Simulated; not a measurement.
Born–Oppenheimer molecular dynamics of ClF₂HSi (5 atoms, charge 0, multiplicity 1). It starts from a relaxed structure.

Theory: RKS B3LYP-D4/STO-3G.

| Item | Value |
| --- | --- |
| ensemble | NVE (velocity Verlet) |
| time step | 0.5 fs |
| steps asked | 150 |
| starting velocities drawn for | 400 K |
| seed | 263494 |

First frame:

```xyz
5
Properties=species:S:1:pos:R:3
Si -0.002 0.000 0.026
H 0.041 0.000 1.477
Cl 1.994 0.000 -0.689
F -0.762 1.311 -0.561
F -0.762 -1.311 -0.561
```

(1) What does the run give?

(2) What happens to the structure?

(3) How do temperature and energy run in time?

Answers

(1) All steps were run.

```
steps done                                               : 150
time covered                                             : 75 fs
mean temperature over the second half                    : 219 K
spread of the potential energy over the second half      : 7.0 meV per atom
mean potential energy of the second half above the start : 14.0 meV per atom
```

The conserved energy stayed within 0.029 meV per atom of its start (net change 0.015 meV per atom), so the integration is sound. Over the second half the temperature averaged 0.55 of the 400 K drawn at the start: a run that starts near a minimum puts about half its kinetic energy into the potential. A run of 0.075 ps of so small a system gives no equilibrium averages. Limits of this set-up: minimal basis.

(2) The same pairs are bonded in the first frame and the last. Pairs count as bonded within 1.25 times the sum of covalent radii (0.12 Å more for H–H). The details hang on the random start.

(3) 
| time (fs) | T (K) | potential energy less start (eV) | conserved less start (meV/atom) |
| --- | --- | --- | --- |
| 0.0 | 400 | 0.000 | 0.00 |
| 3.5 | 336 | 0.025 | 0.01 |
| 7.0 | 209 | 0.074 | 0.02 |
| 10.5 | 123 | 0.107 | 0.03 |
| 14.0 | 133 | 0.104 | 0.02 |
| 17.5 | 195 | 0.080 | 0.01 |
| 21.0 | 207 | 0.075 | 0.01 |
| 24.5 | 138 | 0.102 | 0.01 |
| 28.0 | 51 | 0.135 | 0.03 |
| 31.5 | 75 | 0.126 | 0.02 |
| 35.0 | 191 | 0.081 | 0.01 |
| 38.5 | 287 | 0.044 | 0.00 |
| 42.0 | 276 | 0.048 | 0.01 |
| 45.5 | 213 | 0.073 | 0.02 |
| 49.0 | 188 | 0.082 | 0.02 |
| 52.5 | 240 | 0.062 | 0.02 |
| 56.0 | 323 | 0.030 | 0.01 |
| 59.5 | 344 | 0.022 | 0.01 |
| 63.0 | 269 | 0.051 | 0.01 |
| 66.5 | 134 | 0.103 | 0.02 |
| 70.0 | 61 | 0.132 | 0.02 |
| 73.5 | 84 | 0.123 | 0.02 |

The run took 2.3 min on 1 thread of AMD EPYC 7B13 (Zen 3), with other jobs on the host, peak memory 0.11 GiB.
